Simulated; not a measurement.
Trial structure: [SiF3Cl2]−, start shape: pentagonal planar, with a short Cl···Cl contact of 2.64 Å.

```xyz
6

Si    -0.1035    -0.0752     0.0000
Cl     2.1418    -0.0752     0.0000
Cl     0.5903     2.0602     0.0000
F     -1.5362     0.9657     0.0000
F     -1.5362    -1.1161     0.0000
F      0.4438    -1.7594     0.0000
```
Charge -1, spin multiplicity 1.

Task: Describe the outcome of relaxing it with PBE-D3(BJ)/def2-TZVPD, restricted.

Result: After 29 energy evaluations the energy has fallen by 72.4 kcal/mol and it ends as a complex of ClF3Si + Cl (closest contact Cl2···Cl3 2.9 Å, total charge -1). Against the intended bonding: No longer counted as bonds: Si1–Cl2 (2.25 → 4.97 Å). The end point (C2v): first-order saddle, 184i cm⁻¹. The lowest imaginary mode moves mainly F4, F6, F5, Cl3. The symmetry of the start probably held the run here.
Pushed off the saddle, the structure relaxes by a further 52.9 kcal/mol and now the bonds are those of the previous point, in a shape that is tetrahedral (now against before: Cl–Si 2.00 against 2.10 Å; F–Si 1.60 against 1.65/1.66 Å; sorted bond angles differing by up to 70°). The end point (C3v): minimum of the loosely bound pieces.

Final geometry:
```xyz
6

Si    -0.8182    -0.2305     0.1245
Cl     3.9939     1.1251    -0.5201
Cl     1.0948     0.3084    -0.1327
F     -1.6785     0.8534     0.9368
F     -1.6058    -0.4524    -1.2557
F     -0.9862    -1.6040     0.9369
```

Another start of this set ends 21.1 kcal/mol lower at this level (trigonal bipyramidal, trans Cl/Cl; D3h). Which piece holds the charge is not read from the run. At the end point: Distances between the pieces and their soft modes are only loosely converged. Bonds are judged by distance (1.2 times the sum of covalent radii, 1.32 for bridging hydrogen, 1.5 where pieces are held stiffly; atoms across a flat four-ring of two O, N, S or halogen bridges, and doubly bridged s-block atoms, are not joined).
